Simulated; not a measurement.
Reaction (ligand exchange at a B–C bond): `BCBN` + `OCF` → `NBOCF` + `BC`

Program: an electronic-structure code. Geometries: PBE0-D4/def2-TZVP. ΔE: electronic, gas phase. CBS: MP2 limit from def2 TZ/QZ plus the TZ coupled-cluster correction, frozen cores. This one scheme is used for every species. Functionals use def2-TZVPP. B3LYP here is the variant with VWN-RPA as its local correlation; programs differ in this. Each species was taken in one conformer, which may not be the lowest.

`BCBN`:

```xyz
11

B    -1.370    0.406    0.838
C     0.027    0.897    0.418
B     0.773   -0.448    0.020
N     0.824   -0.878   -1.301
H    -2.291    0.437    0.069
H    -1.551   -0.085    1.916
H     0.016    1.590   -0.426
H     0.584    1.312    1.264
H     1.288   -1.141    0.851
H     1.291   -1.722   -1.583
H     0.409   -0.370   -2.065
```

`OCF`:

```xyz
6

O     0.004   -1.073   -0.137
C    -0.158    0.286   -0.111
F     1.044    0.935   -0.316
H     0.479   -1.351    0.652
H    -0.546    0.652    0.847
H    -0.824    0.550   -0.935
```

`NBOCF`:

```xyz
10

N     0.500    1.765    0.783
B    -0.147    0.576    0.463
O     0.527   -0.355   -0.297
C    -0.117   -1.485   -0.733
F    -0.719   -1.242   -1.945
H     0.073    2.478    1.346
H     1.425    1.986    0.456
H    -1.258    0.350    0.854
H    -0.905   -1.799   -0.039
H     0.622   -2.274   -0.888
```

`BC`:

Cartesian coordinates in Å:
```
B 0.533 -0.035 0.699
C -0.456 0.069 -0.488
H 1.410 0.770 0.842
H 0.484 -0.958 1.461
H -0.607 1.076 -0.881
H 0.052 -0.493 -1.293
H -1.415 -0.430 -0.339
```

Is it downhill or uphill in electronic energy at CCSD(T)/CBS, and by how much? (An estimate is asked.)

The calculation gave: Downhill: ΔE = -97.1 kJ/mol.

What do these levels give: PBE-D4, B3LYP-D4, ωB97M-V, PBE0, SCS-MP2/def2-TZVPP, CCSD/CBS(def2)? (Estimate.)

The program gave: PBE-D4 -89.6, B3LYP-D4 -102.3, ωB97M-V -99.1, PBE0 -94.7, SCS-MP2/def2-TZVPP -101.1, CCSD/CBS(def2) -99.7 kJ/mol.

Largest T1 diagnostic among the species: 0.012.

From PBE to PBE0 (25 % exact exchange), in def2-TZVPP and without D4, ΔE moves by −3.7 kJ/mol. In def2-TZVPP, CCSD(T) changes the Hartree–Fock value by +20.3 kJ/mol (the triples alone add +2.6 kJ/mol) and MP2 changes it by +21.0 kJ/mol.

Wall-clock times of runs on species here (6 to 11 atoms): PBE0-D4/def2-TZVPP single point (4 runs), 0.9 to 3 s each on 2 to 4 threads; PBE-D4/def2-TZVPP single point (4 runs), 0.85 to 3.1 s each on 2 to 4 threads; B97M-V/def2-TZVPP single point (3 runs), 2.7 to 12 s each on 2 threads; wB97M-V/def2-TZVPP single point (4 runs), 3.1 to 13 s each on 2 to 4 threads; PBE0-D4/def2-TZVP vibrational analysis (3 runs), 24 s to 2.4 min each on 2 threads; CCSD(T)/def2-TZVPP single point (4 runs), 7 to 93 s each on 2 to 4 threads. They ran on Arm Neoverse V1 or Arm Neoverse V2 (where recorded). Some hosts were shared with other jobs. The program was a development build.
